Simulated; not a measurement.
The numbers below are computed, except where a source is named.
Species: the caesium ion Cs3+. Configuration: [Kr] 4d10 5s1 5p4 6s1 (not the ground configuration). Level of theory: scalar-relativistic Kohn-Sham, LDA (Slater exchange, Perdew-Zunger correlation), spin-polarised, spherical densities, finite nucleus; open shells are filled with parallel spins first (spin-orbit coupling, left out, can overturn this in heavy ions); Fermi nuclear charge, rms radius 4.8041 fm (a radial shooting solver on a logarithmic mesh with Libxc functionals).

Normalised radial functions P(r) = r R(r), r in bohr:

```
   r/bohr * 6s up (the largest magnitude, 0.656, reaches the edge; | marks zero)
 0.001062                             |*
 0.001227                             |*
 0.001428                             |*
 0.001662                             |*
  0.00192                             |*
 0.002235                             |*
 0.002602                             |*
 0.003005                             |*
 0.003498                             | *
 0.004072                             | *
 0.004703                             | *
 0.005475                             | *
 0.006323                             | *
 0.007361                             |  *
  0.00857                             |  *
 0.009897                             |  *
  0.01152                             |  *
  0.01341                             |  *
  0.01549                             |  *
  0.01803                             | *
  0.02099                             | *
  0.02425                             | *
  0.02823                             |*
  0.03286                             *
  0.03795                            *|
  0.04418                           * |
  0.05143                          *  |
   0.0594                         *   |
  0.06915                        *    |
   0.0805                        *    |
  0.09297                         *   |
   0.1082                           * |
    0.125                             *
   0.1455                             | *
   0.1694                             |    *
   0.1956                             |     *
   0.2278                             |      *
   0.2651                             |    *
   0.3062                             |  *
   0.3565                           * |
    0.415                       *     |
   0.4793                    *        |
   0.5579                   *         |
   0.6495                      *      |
   0.7501                           * |
   0.8733                             |   *
    1.017                             |          *
    1.174                             |              *
    1.367                             |              *
    1.591                             |          *
    1.838                             |  *
    2.139                     *       |
    2.471           *                 |
    2.876    *                        |
    3.348  *                          |
    3.867    *                        |
    4.502          *                  |
    5.241                 *           |
    6.053                      *      |
    7.046                          *  |
    8.203                            *|
    9.473                             *
    11.03                             *
```

6s up: eigenvalue -21.868 eV, 5 radial nodes at r = 0.0323, 0.128, 0.338, 0.794, 1.91 bohr, <r> = 3.48 bohr, 90 % of the charge inside 4.88 bohr.

Timing: the run behind this took 0.27 s of wall time on one thread of Arm Neoverse N1. The host was shared, so the time is rough.
